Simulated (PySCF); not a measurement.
## Telling isomers of C5H6ClN3 apart by NMR

- shieldings: GIAO PBE0/pcSseg-1
- geometry: GFN2-xTB
- run in PySCF
- one averaged value for each set of equivalent atoms, isolated molecule, no relativistic terms, one conformer

Scale: $^{1}$H, $^{13}$C against TMS (reference shieldings calculated alike). Where no couplings were computed, multiplicities follow the n + 1 count of equivalent neighbours, and m marks all less simple cases (inequivalent or close neighbours, rings, F or P nearby). Shifts are as computed. Against solution values, carbons near 30 ppm lie about +3 ppm off and those near 130 ppm about +5 ppm; carbons on Cl a further +6 ppm. Of 1211 compounds with measured shifts, 218 miss one by over three times the rms of a fit or turn the order of signals round; such compounds aren't used in these exercises. Carbons bonded to Cl come out too deshielded. OH and NH positions are gas-phase values without hydrogen bonding to other molecules.

(1) Tabulate the signals of `NCc1cnc(Cl)nc1`, `Clc1nncn1C1CC1`, `Cc1nnnc(Cl)c1C` and their relative energies.

(2) What is the quickest way to tell NCc1cnc(Cl)nc1 from Cc1nnnc(Cl)c1C?

(3) What is the quickest way to tell NCc1cnc(Cl)nc1 from Clc1nncn1C1CC1?

(4) What is the quickest way to tell Clc1nncn1C1CC1 from Cc1nnnc(Cl)c1C?

## Answers

(1) 
| SMILES | carbon types | δC | δH | E rel. (kcal/mol) |
| --- | --- | --- | --- | --- |
| NCc1cnc(Cl)nc1 | 2×C 2×CH 1×CH2 | 171.9, 163.8, 138.2, 46.3 | 9.05 (s, 2H), 4.21 (s, 2H), 0.81 (br s, 2H) | 0.0 |
| Clc1nncn1C1CC1 | 1×C 2×CH 2×CH2 | 149.7, 139.9, 27.7, 12.0 | 7.47 (s, 1H), 3.56 (m, 1H), 1.19 (m, 2H), 0.92 (m, 2H) | 32.4 |
| Cc1nnnc(Cl)c1C | 3×C 2×CH3 | 169.3, 162.5, 133.0, 22.8, 15.1 | 2.77 (s, 3H), 2.43 (s, 3H) | 32.7 |

Energies are electronic energies at PBE0/pcSseg-1 on these geometries, without zero-point or thermal terms, each for the one conformer computed, which needn't be the lowest.

(2) Count the carbon signals: 4 against 5. The first has an aromatic CH next to a ring nitrogen at 163.8 ppm, the second a methyl carbon on an aromatic ring (CH3) at 22.8 ppm. Their most deshielded carbons lie at 171.9 and 169.3 ppm. In the proton spectra the most deshielded non-exchanging signals are 9.05 (s, 2H) and 2.77 (s, 3H).

(3) Both give the same number of carbon signals, but DEPT or the intensities differ. The first has an sp3 CH2 bonded to N, on an aromatic ring at 46.3 ppm, the second a three-membered-ring carbon (CH) at 27.7 ppm. Their most deshielded carbons lie at 171.9 and 149.7 ppm. In the proton spectra the most deshielded non-exchanging signals are 9.05 (s, 2H) and 7.47 (s, 1H).

(4) Count the carbon signals: 4 against 5. The first has an aromatic CH between two ring heteroatoms at 139.9 ppm, the second a methyl carbon on an aromatic ring (CH3) at 22.8 ppm. Their most deshielded carbons lie at 149.7 and 169.3 ppm. In the proton spectra the most deshielded non-exchanging signals are 7.47 (s, 1H) and 2.77 (s, 3H).

Run times: 3 timed runs behind this (PBE0/pcSseg-1 NMR shielding; inputs of 15 atoms) took 28 s to 1.8 min of wall time each, on one thread of Intel Xeon Platinum 8488C (where recorded). Some hosts were shared, so the times are rough.
